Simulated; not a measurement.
Consider the redistribution: `BB(O)S` + `CO[CH2][AlH][OH]` → `COB(O)S` + `B[CH2][AlH][OH]`.

Gas-phase electronic energies from the program, PBE0-D4/def2-TZVP geometries. CCSD(T)/CBS is the MP2 limit (def2-TZVPP, def2-QZVPP) plus CCSD(T) − MP2 in def2-TZVPP, frozen cores. This one scheme is used for every species. DFT in def2-TZVPP. B3LYP here is the variant with VWN-RPA as its local correlation; programs differ in this. Each species was taken in one conformer, which may not be the lowest.

```tsv
level	ΔE (eV)	difference from CCSD(T)/CBS
PBE-D4	-2.95	0.17
r2SCAN-D4	-3.11	0.01
PBE0-D4	-3.05	0.07
B3LYP-D4	-3.02	0.10
ωB97X-V	-3.03	0.09
ωB97M-V	-3.13	-0.01
B2PLYP	-3.10	0.02
PBE	-2.95	0.17
r2SCAN	-3.12	0.00
PBE0	-3.05	0.07
B3LYP	-3.03	0.09
HF/def2-TZVPP	-3.12	0.00
MP2/def2-TZVPP	-3.24	-0.12
SCS-MP2/def2-TZVPP	-3.15	-0.03
CCSD/def2-TZVPP	-3.11	0.01
CCSD(T)/def2-TZVPP	-3.11	0.01
HF/def2-QZVPP	-3.12	0.00
MP2/def2-QZVPP	-3.24	-0.12
SCS-MP2/def2-QZVPP	-3.15	-0.03
HF/CBS(def2)	-3.12	0.00
MP2/CBS(def2)	-3.24	-0.12
CCSD/CBS(def2)	-3.12	0.00
CCSD(T)/CBS	-3.12	0
```

Largest T1 diagnostic among the species: 0.014.

From PBE to PBE0 (25 % exact exchange), in def2-TZVPP and without D4, ΔE moves by −0.10 eV.

CCSD(T)/CBS has its own doubt, a few kJ/mol and more with outer-core shells, so smaller differences from it don't rank the levels.

Wall-clock times of runs on species here (8 to 12 atoms): PBE-D4/def2-TZVPP single point (4 runs), 1.7 to 3.4 s each; PBE0-D4/def2-TZVP vibrational analysis (3 runs), 87 s to 2 min each. They ran on 2 to 4 threads of various AMD EPYC, Arm Neoverse and Intel Xeon processors. The hosts were shared, so the times are rough. The program was a development build.
